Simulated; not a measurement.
An input meant for trans-PdH(PF3)2Br (P₂PdHBrF₆) (charge 0, singlet; with a point charge).

Other settings, tried on trans-PdH(PF3)2Br (P2PdHBrF6).

```yaml
crystal:
  periodic: [false, false, false]
  atoms:
    - {symbol: Pd, position_ang: [0.053392, -0.000170, -0.003324]}
    - {symbol: H, position_ang: [1.611313, -0.005127, -0.058738]}
    - {symbol: P, position_ang: [0.102734, 2.225512, -0.044906]}
    - {symbol: F, position_ang: [-0.534694, 2.979315, 1.174987]}
    - {symbol: F, position_ang: [-0.633496, 2.937679, -1.233712]}
    - {symbol: F, position_ang: [1.475314, 2.995359, -0.114820]}
    - {symbol: Br, position_ang: [-2.430561, 0.007428, 0.085270]}
    - {symbol: P, position_ang: [0.092124, -2.226076, 0.038029]}
    - {symbol: F, position_ang: [-0.557039, -2.931586, 1.280354]}
    - {symbol: F, position_ang: [1.461123, -3.004765, 0.005690]}
    - {symbol: F, position_ang: [-0.640200, -2.977569, -1.128830]}
basis:
  gaussian: {orbitals: def2-mTZVPP, fitting: {mean_field: cc-pVTZ-jkfit}, point_charges: [{charge: 1.00, position_ang: [4.346, 0.746, 0.795]}]}
hamiltonian: {xc: {name: revPBE}}
scf: {lower_state_search: light}
output: {forces: true}
```

```sh
$ dft run in.yaml --threads 4 --pin off --events-out ev --progress --plain --max-ram 8704MiB
```

Shortened log:

```
Functional definition: revPBE
  name "revPBE"
  cite "Zhang & Yang, Phys. Rev. Lett. 80, 890 (1998) doi:10.1103/PhysRevLett.80.890"
  cite "Perdew, Burke & Ernzerhof, Phys. Rev. Lett. 77, 3865 (1996) doi:10.1103/PhysRevLett.77.3865"
  parameter kappa = 1.245
  parameter beta = 0.06672455060314922
  exchange = pbe_x(kappa = kappa, mu = beta*pi^2/3)
  correlation = pbe_c(beta = beta)
Error: [file] the basis set cc-pVTZ-JKFIT has no functions for Pd
```

In the def2 sets Pd takes a core potential; there is no spin–orbit coupling.

Time and hardware: the run behind this (11 atoms in its input) lasted 0.1 s of wall time on 4 threads of Arm Neoverse N1. The host was shared, and the program was a development build.
